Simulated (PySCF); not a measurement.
Compound: C6H9ClO2.
Geometry (PBE0-D3(BJ)/def2-SVP, Å), atoms numbered from 1 in this order:
```
atom  x, y, z in Å
C1    -2.2315    0.8826   -0.7500
C2    -1.7459   -0.1338   -0.0315
C3    -2.6020   -1.1201    0.6865
Cl4   -2.3475   -1.0431    2.4608
O5    -0.4268   -0.4637    0.1547
C6     0.6262    0.3426   -0.1244
O7     0.5420    1.4194   -0.6425
C8     1.9008   -0.3268    0.3113
C9     3.1255    0.5393    0.1023
H10   -1.5900    1.5851   -1.2757
H11   -3.3144    1.0083   -0.7930
H12   -2.3528   -2.1459    0.3802
H13   -3.6626   -0.9265    0.4897
H14    1.9703   -1.2788   -0.2426
H15    1.7695   -0.6210    1.3657
H16    4.0360    0.0065    0.4106
H17    3.2315    0.8249   -0.9540
H18    3.0560    1.4691    0.6849
```

Computed with PySCF at wB97X-D/def2-SVPD, non-relativistic, on one gas-phase PBE0-D3(BJ)/def2-SVP geometry that isn't relaxed in the solvent. The solvent is an IEF-PCM continuum (Bondi radii, 1.10 Å for H, scaled by 1.2), and excitations are vertical TDDFT with non-equilibrium linear response and a frozen core. Only the electrostatic response of the medium enters.

| run | E − E(gas) (kcal/mol) | HOMO (eV) | HOMO–LUMO gap (eV) | dipole (D) | lowest singlet (eV) | static polarisability (au) |
| --- | --- | --- | --- | --- | --- | --- |
| gas | 0.00 | -9.45 | 10.47 | 1.92 | 5.72 | 94.2 |
| P | -6.12 | -9.42 | 10.45 | 2.68 | 5.81 | 124.2 |
| Q | -5.47 | -9.41 | 10.46 | 2.58 | 5.80 | 120.3 |

Question: The runs were made in acetone and dichloromethane. Which run belongs to which solvent?

Answer: P = acetone, Q = dichloromethane. The dielectric constants are 8.93 (dichloromethane), 20.49 (acetone), and the energy falls further as ε rises. The optical constants n² used for the excitations are 2.03, 1.85 in the same order. In this model the ground state sees the solvent through ε alone.

Question: How constant is the ratio of the lowering to (ε − 1)/(2ε + 1)?

Answer: 
```csv
solvent,(ε − 1)/(2ε + 1),E − E(gas) (kcal/mol),ratio (kcal/mol),polarisation term (kcal/mol)
dichloromethane,0.420,-5.47,-13.0,-6.30
acetone,0.464,-6.12,-13.2,-7.18
```

The ratio changes by +1.3 % in size from dichloromethane to acetone. The polarisation term is half the interaction of the solute with the induced surface charges.

The pairwise dispersion term of wB97X-D wasn't added to the energies; at a given geometry it leaves orbitals and properties as they are.

Cost: 3 timed runs behind this (TDDFT wB97X-D/def2-SVPD; inputs of 18 atoms) took 2.2 to 2.7 min of wall time each, on one thread of Arm Neoverse N1. The hosts were shared with other jobs, which can slow a run.
